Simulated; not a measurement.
Values are calculated unless marked as measured or tabulated.
No31+, 71 electrons, occupied as [Xe] 4f14 5d3 (the NIST ground configuration).

Level of theory: scalar-relativistic Kohn-Sham, LB94 model potential, spin-polarised, spherical densities, finite nucleus; open shells are filled with parallel spins first (spin-orbit coupling, left out, can overturn this in heavy ions); Fermi nuclear charge, rms radius 5.9 fm (estimated from 0.836 A^(1/3) + 0.57 fm) (a radial shooting solver on a logarithmic mesh with Libxc functionals).

Energy parts (hartree):
kinetic: 44843.1415
electron-nucleus: -91156.4255
Hartree: 10715.4021
(The LB94 potential has no energy functional, so no total or exchange-correlation energy is given.)

Orbitals (lengths in bohr, moments of r in powers of bohr; <r^-3> diverges for s and p1/2):
orbital  occ.  eigenvalue (hartree)  <r^-3>
1s up       1             -5561.337       -
1s down     1             -5561.339       -
2s up       1             -1112.417       -
2s down     1             -1112.405       -
2p up       3             -892.7336   75160
2p down     3             -892.7226   75160
3s up       1             -315.2815       -
3s down     1             -315.2626       -
3p up       3             -255.6756   19040
3p down     3             -255.6589   19030
3d up       5             -212.1038    1901
3d down     5             -212.0742    1901
4s up       1             -109.0096       -
4s down     1             -108.9743       -
4p up       3             -89.53885    5334
4p down     3             -89.51620    5326
4d up       5             -72.86848   499.8
4d down     5             -72.85151   499.0
4f up       7             -56.36656   118.0
4f down     7             -56.35334   117.8
5s up       1             -48.91310       -
5s down     1             -48.91689       -
5p up       3             -41.95858    1679
5p down     3             -41.92648    1694
5d up       3             -35.46029   151.9
5d down     0             -35.40490   153.5
6s up       0             -28.12274       -
6s down     0             -28.04481       -
6p up       0             -24.96877   748.8
6p down     0             -24.90590   744.2

The highest occupied level is 5d up at -964.92 eV. Spin moment in Bohr magnetons: 3. The electron density at the nucleus is 1.64e+07 e/bohr^3 (large components only). Summed over all electrons, <r^2> = 7.598 bohr^2, which gives a Langevin (diamagnetic) susceptibility term of -6.02 x 10^-6 cm^3/mol. The density falls to 0.001 e/bohr^3 at r = 1.41 bohr. The spin density at the nucleus is -93.9 e/bohr^3 (1s 4.7, 2s -51.5, 3s 55.1, 4s 48.8, 5s -151.0).

Run time: the calculation behind this took 0.42 s of wall time on one thread (processor not recorded).
